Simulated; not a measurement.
Reaction R1 + R2 → P1, each structure at its B3LYP-D3(BJ)/def2-TZVP stationary point, reached from a drawn start (curvature not checked).
R1: H2O (SMILES O), charge 0, multiplicity 1.
P1, H8O2Sn2 (SMILES O.[SnH3][O][SnH3]) (charge 0, multiplicity 1, Z-matrix in Å and degrees):
```
O
Sn 1 1.9776
Sn 1 1.9923 2 130.06
H 3 1.7034 1 107.93 2 -101.29
H 3 1.7042 4 114.77 1 118.17
H 2 1.7064 1 104.17 3 174.19
H 2 1.7123 6 112.72 1 -116.07
H 2 1.7127 6 112.81 7 -127.35
H 3 1.7207 4 111.35 5 127.70
H 1 1.8282 2 131.69 6 19.52
O 10 0.9770 1 151.64 2 161.22
H 11 0.9620 10 105.55 1 109.19
```
R2: H6OSn2 (SMILES [SnH3][O][SnH3]), charge 0, multiplicity 1.

P less R. No zero-point or thermal terms; no spin–orbit coupling. One arrangement of each flexible species, with no search for the lowest. No counterpoise correction.

Frozen-core correlation throughout. In cc and def2 sets filled d and f shells under p-block atoms count as core.

Codes used: the program with Gaussian orbitals. No computed number here is a measurement. Elements past Kr take the def2 small-core potentials, without spin–orbit coupling.

Total energies in hartree:

```tsv
structure	PBE/def2-TZVPPD	PBE0/def2-TZVPPD	CCSD(T)/def2-TZVPPD
R1	-76.383563	-76.383289	-76.340648
P1	-583.734601	-583.758505	-581.961312
R2	-507.340913	-507.365431	-505.609098
```

Task: Work out the reaction energy at each level in kcal/mol (1 hartree = 627.50947 kcal/mol), and say how far PBE/def2-TZVPPD lies from CCSD(T)/def2-TZVPPD.

Result: 
- PBE/def2-TZVPPD: (-583.734601) − (-76.383563) − (-507.340913) = -0.010125 hartree = -6.35 kcal/mol
- PBE0/def2-TZVPPD: (-583.758505) − (-76.383289) − (-507.365431) = -0.009785 hartree = -6.14 kcal/mol
- CCSD(T)/def2-TZVPPD: (-581.961312) − (-76.340648) − (-505.609098) = -0.011566 hartree = -7.26 kcal/mol
PBE/def2-TZVPPD less CCSD(T)/def2-TZVPPD: 0.91 kcal/mol. CCSD(T)/def2-TZVPPD is the level counted from, the highest shown, and no exact or measured value.
